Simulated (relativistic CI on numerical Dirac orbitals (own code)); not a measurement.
## Sensitivity of the levels of Ds V to α and to the nuclear radius

Computed by Dirac-Coulomb-Breit CI, separate exchange-only KLI orbitals for each configuration, valence Slater integrals scaled by 0.85, P86 correlation energy added to each configuration, derivatives by finite differences, QED left out (own radial code, finite nucleus).

CI space (outside the closed core [Rn] 5f14): 6d⁵7s, 6d⁶, 6d⁴7s², 6d⁵7p, 6d⁵7d, 6d³7s²7p. Levels of other configurations are missing.

With x = (α/α₀)² − 1 an excitation energy changes as ω = ω₀ + qx; K = 2q/ω₀ is the relative enhancement. Terms are leading LS components, so labels can repeat. The field-shift factor is F = δν/δ⟨r²⟩ for the transition from the lowest level.

Lowest level 6d⁶ ⁵D4.

| Level | ω₀ (cm⁻¹) | q (cm⁻¹) | F (GHz/fm²) |
| --- | --- | --- | --- |
| 6d⁶ ³P2 | 3692.3 | -18540 | 116 |
| 6d⁵7s ⁷S3 | 7429.9 | -152000 | 1050 |
| 6d⁶ ³P0 | 9471.8 | -41590 | 300 |
| 6d⁶ ⁵D3 | 14532.3 | -20470 | 260 |
| 6d⁶ ⁵D1 | 15438.1 | -15780 | 219 |
| 6d⁶ ⁵D4 | 18329.5 | -1679 | 104 |
| 6d⁵7s ³F2 | 22976.5 | -122300 | 816 |
| 6d⁶ ³F3 | 23311.2 | -77910 | 603 |
| 6d⁶ ³G5 | 24935.0 | 4449 | 75.2 |
| 6d⁶ ³F2 | 27039.9 | -24310 | 277 |
| 6d⁶ ³H6 | 27096.6 | 17030 | -8.6 |
| 6d⁶ ³D1 | 30852.8 | -40050 | 404 |
| 6d⁵7s ⁵G3 | 31066.8 | -74510 | 589 |
| 6d⁶ ³P2 | 31124.0 | -52650 | 492 |
| 6d⁶ ¹S0 | 32597.3 | -30840 | 409 |
| 6d⁶ ³G4 | 34662.2 | -58520 | 492 |
| 6d⁶ ³D3 | 35805.1 | -95260 | 751 |
| 6d⁶ ³P0 | 35831.6 | -20820 | 232 |
| 6d⁵7s ⁵G2 | 37122.5 | -102700 | 846 |
| 6d⁵7s ⁵G4 | 37684.3 | -99210 | 797 |
| 6d⁵7s ⁵S2 | 38229.2 | -68880 | 545 |
| 6d⁵7s ⁵G6 | 39380.1 | -155000 | 1130 |
| 6d⁵7s ⁵G5 | 40479.8 | -156300 | 1150 |

At this charge configurations can still be misplaced by up to about 7 % of their energy. Levels and lines within the n = 5 or 6 shells can be off by up to 10 % or somewhat more, and those that change n by about 2 %, since core polarisation is missing.

Question: Which transition from the lowest level has the largest |K|?

Answer: 6d⁵7s ⁷S3 at 7429.9 cm⁻¹, K = -40.9.
